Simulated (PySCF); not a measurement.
CLi6, SMILES [Li]<-[C](->[Li])([Li])([Li])([Li])[Li].

Geometry: B3LYP-D3(BJ)/def2-TZVP.

Calculation: ωB97X/def2-TZVPD in PySCF.

Isolated molecule, no solvent.

```json
{
 "total_energy": "-83.16123 hartree",
 "point_group": "Oh",
 "highest_occupied_level": "-4.03 eV",
 "lowest_empty_level": "-0.14 eV",
 "orbital_gap": "3.89 eV",
 "dipole_moment": "0.00 D",
 "quadrupole, principal values (traceless, Buckingham form, about the centre of nuclear charge)": "0.00, 0.00, 0.00 D·Å",
 "mean_static_polarisability": "653.2 bohr³ (96.79 Å³)",
 "polarisability_principal_values": "653.2, 653.2, 653.2 bohr³"
}
```
